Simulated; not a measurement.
`[SiH3][SiH2][CH2][GaH2]` + H₂S → `[SiH3][SiH2]CS` + `[GaH3]`  (substitution at a C–Ga bond)

Isolated molecules relaxed with PBE0-D4/def2-TZVP; ΔE leaves out vibrations. CBS: MP2 limit from def2 TZ/QZ plus the TZ coupled-cluster correction, frozen cores. This one scheme is used for every species. For Ga outer-core shells are correlated without core-valence functions, which leaves a few kJ/mol of doubt a bond. Scalar relativity is left out up to krypton. Each species was taken in one conformer, which may not be the lowest.

| species | CCSD/CBS(def2) energy (Eh) |
| --- | --- |
| `[SiH3][SiH2][CH2][GaH2]` | -2545.51831 |
| H₂S | -398.96478 |
| `[SiH3][SiH2]CS` | -1018.75962 |
| `[GaH3]` | -1925.69721 |

(1) Work out ΔE.

Largest T1 diagnostic among the species: 0.013.

Results:

(1) ΔE = (-1018.75962) + (-1925.69721) − (-2545.51831) − (-398.96478) = 0.02626 Eh = +0.71 eV. CCSD(T)/CBS gives +0.72 eV.

In def2-TZVPP, CCSD(T) changes the Hartree–Fock value by +0.12 eV (the triples alone add +0.00 eV) and MP2 changes it by +0.14 eV.

Wall-clock times of runs on species here (3 to 13 atoms): PBE0-D4/def2-TZVPP single point (4 runs), 0.25 to 4.9 s each; CCSD(T)/def2-TZVPP single point (4 runs), 0.3 s to 5.2 min each. They ran on 2 to 4 threads of Arm Neoverse V1 or Intel Xeon Platinum 8581C (where recorded). Some hosts were shared, and the program was a development build.
